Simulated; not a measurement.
Start from `[CH3][SnH]([CH3])[OH]` and change one atom or group to get `[CH3][SnH]([OH])[OH]`.

PBE0-D4/def2-TZVP geometries, multiplicity 1. Each molecule was computed in one conformer, which needn't be the lowest.

Elements past krypton have def2 core potentials.

| property | `[CH3][SnH]([CH3])[OH]` |
| --- | --- |
| HOMO energy (B3LYP/def2-TZVPP) / eV | -7.41 |
| size of the dipole moment (ωB97M-V/def2-TZVPP) / D | 1.76 |
| HOMO energy (ωB97M-V/def2-TZVPP) / eV | -9.92 |
| ideal-gas entropy at 298 K and 1 bar (rigid rotor, harmonic PBE0-D4/def2-TZVP) / J/(mol·K) | 384 |
| HOMO–LUMO gap (PBE/def2-TZVPP) / eV | 5.52 |
| HOMO–LUMO gap (ωB97M-V/def2-TZVPP) / eV | 11.42 |

**Question.** Give the same properties after the change, and the shifts. (Best estimate.)

**Answer.** The calculation gave: 
```tsv
property	`[CH3][SnH]([OH])[OH]`	shift
HOMO energy (B3LYP/def2-TZVPP) / eV	-7.96	-0.55
size of the dipole moment (ωB97M-V/def2-TZVPP) / D	1.17	-0.59
HOMO energy (ωB97M-V/def2-TZVPP) / eV	-10.56	-0.64
ideal-gas entropy at 298 K and 1 bar (rigid rotor, harmonic PBE0-D4/def2-TZVP) / J/(mol·K)	366	-18
HOMO–LUMO gap (PBE/def2-TZVPP) / eV	5.49	-0.03
HOMO–LUMO gap (ωB97M-V/def2-TZVPP) / eV	12.05	0.63
```

With PBE0 the HOMO falls by 0.56 eV and the LUMO falls by 0.32 eV, so the gap widens by about 0.24 eV. PBE moves the HOMO by -0.43 eV and ωB97M-V by -0.64 eV. The zero-point energy changes by -58.7 kJ/mol with -6 modes. Dipoles are sizes alone; their direction can turn. Modes under 60 cm⁻¹, often nearly free rotors, make the harmonic entropy too high.

B3LYP here is the variant with VWN-RPA as its local correlation; programs differ in this.

Positive LUMOs are unbound, so they and the gaps depend on the basis.

Wall times of runs on species here (10 to 12 atoms): PBE0-D4/def2-TZVPP single point (2 runs), 2.2 to 3.4 s each; B97M-V/def2-TZVPP single point (2 runs), 7.5 to 11 s each; wB97M-V/def2-TZVPP single point (2 runs), 8.5 to 14 s each; PBE0-D4/def2-TZVP relaxation (2 runs), 43 to 83 s each; PBE0-D4/def2-TZVP vibrational analysis (2 runs), 1.7 to 3.1 min each. They ran on 4 threads of Arm Neoverse V1 (where recorded). Some hosts were shared, so the times are rough. The program was a development build.
